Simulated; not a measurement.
The aluminium ion Al3+, configuration [Ne].

Method: non-relativistic Kohn-Sham, LDA (Slater exchange, Perdew-Wang correlation), spin-unpolarised, spherical densities, point nucleus; computed with a radial shooting solver on a logarithmic mesh with Libxc functionals.

Energy parts (hartree):
total: -239.34283
kinetic: 238.75491
electron-nucleus: -559.79182
Hartree: 98.41462
exchange-correlation: -16.72054

Orbitals (lengths in bohr, moments of r in powers of bohr; r(max) is where P^2 peaks):
| orbital | occ. | eigenvalue (hartree) | r(max) |
|---|---|---|---|
| 1s | 2 | -56.46220 | 0.07896 |
| 2s | 2 | -5.20073 | 0.4988 |
| 2p | 6 | -3.82998 | 0.4267 |
| 3s | 0 | -1.18008 | 1.782 |
| 3p | 0 | -0.91166 | 1.976 |
| 3d | 0 | -0.58573 | 2.311 |

The highest occupied level is 2p at -104.22 eV. For comparison, the ionisation energy in NIST's Atomic Spectra Database is 119.99 eV (measured). In exact Kohn-Sham theory the highest level is minus the ionisation energy, but local and semilocal functionals leave it too shallow, through self-interaction and a potential that decays too fast; potentials with the right tail come closer. The density falls to 0.001 e/bohr^3 at r = 1.98 bohr. The electron density at the nucleus is 1388 e/bohr^3. Summed over all electrons, <r^2> = 3.697 bohr^2, which gives a Langevin (diamagnetic) susceptibility term of -2.93 x 10^-6 cm^3/mol. Virial ratio -V/T = 2.00246.

Timing: the run behind this needed 0.05 s of wall time on one thread (processor not recorded).
